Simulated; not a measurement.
`CO[Si](F)(F)S` + `B[SiH](C)Cl` → `CO[SiH](F)S` + `B[Si](C)(F)Cl`  (redistribution)

Calculated with an electronic-structure code (gas phase, PBE0-D4/def2-TZVP geometries, no zero-point term in ΔE). CCSD(T)/CBS adds triple-zeta CCSD(T) − MP2 to the extrapolated MP2 energy (def2 sets, frozen cores). Functionals use def2-TZVPP. Each species was taken in one conformer, which may not be the lowest.

| species | ωB97M-V energy (Eh) |
| --- | --- |
| `CO[Si](F)(F)S` | -1003.36073 |
| `B[SiH](C)Cl` | -816.23398 |
| `CO[SiH](F)S` | -904.00891 |
| `B[Si](C)(F)Cl` | -915.58342 |

Question: Work out ΔE.

Answer: ΔE = (-904.00891) + (-915.58342) − (-1003.36073) − (-816.23398) = 0.00238 Eh = +1.5 kcal/mol. CCSD(T)/CBS gives +1.9 kcal/mol.

Largest T1 diagnostic among the species: 0.012.

Wall times of runs on species here: PBE0-D4/def2-TZVP vibrational analysis (3 runs), 2.4 to 4.9 min each. They ran on 2 to 4 threads of various Arm Neoverse and Intel Xeon processors. Shared hosts; development build.
